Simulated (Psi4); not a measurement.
C4H5, charge +1, singlet, geometry from GFN2-xTB (a state made from the parent by changing its charge). Base run: HF/STO-3G run with Psi4 1.11.

Psi4 was given this input:
```
memory 2 GB

molecule mol {
1 1
  C    -1.728995    0.636489   -0.054494
  C    -0.576655    0.187998    0.185136
  C     0.669524   -0.300407    0.472681
  C     1.591701   -0.520324   -0.499252
  H    -2.595569    0.016892   -0.270787
  H    -1.984917    1.692840   -0.070609
  H     0.893417   -0.506518    1.515307
  H     1.381736   -0.319412   -1.540836
  H     2.571881   -0.906340   -0.257496
}

set basis sto-3g
set reference rhf

energy('scf')
print_variables()
```

The base run was repeated with changes; each row names its change, and settings that it needs were set with it.

```json
[
 {"change": "base", "basis functions": "25", "E (Eh)": "-152.17581"},
 {"change": "basis = 6-31G", "basis functions": "46", "E (Eh)": "(withheld)"},
 {"change": "basis = 3-21G", "basis functions": "46", "E (Eh)": "-153.17298"},
 {"change": "basis = def2-SV(P)", "basis functions": "66", "E (Eh)": "-153.89896"},
 {"change": "basis = 6-31G*", "basis functions": "70", "E (Eh)": "-154.03317"},
 {"change": "basis = def2-SVP", "basis functions": "81", "E (Eh)": "-153.91591"},
 {"change": "basis = pcseg-1", "basis functions": "81", "E (Eh)": "-153.98772"},
 {"change": "basis = 6-31+G*", "basis functions": "(withheld)", "E (Eh)": "(withheld)"},
 {"change": "basis = aug-cc-pVDZ", "basis functions": "137", "E (Eh)": "-154.04883"},
 {"change": "basis = def2-TZVP", "basis functions": "154", "E (Eh)": "-154.08963"},
 {"change": "basis = cc-pVTZ", "basis functions": "(withheld)", "E (Eh)": "(withheld)"},
 {"change": "basis = def2-TZVPD", "basis functions": "193", "E (Eh)": "-154.08985"},
 {"change": "basis = aug-cc-pVTZ", "basis functions": "(withheld)", "E (Eh)": "(withheld)"}
]
```

**Question.** Some entries are withheld; supply them.

**Answer.** 
- basis = 6-31G, E (Eh): -153.97912
- basis = 6-31+G*, basis functions: 86
- basis = 6-31+G*, E (Eh): -154.03488
- basis = cc-pVTZ, basis functions: 190
- basis = cc-pVTZ, E (Eh): -154.08703
- basis = aug-cc-pVTZ, basis functions: 299
- basis = aug-cc-pVTZ, E (Eh): -154.08804

Totals compare only among sets that treat the same electrons; sets with core potentials leave the core out.
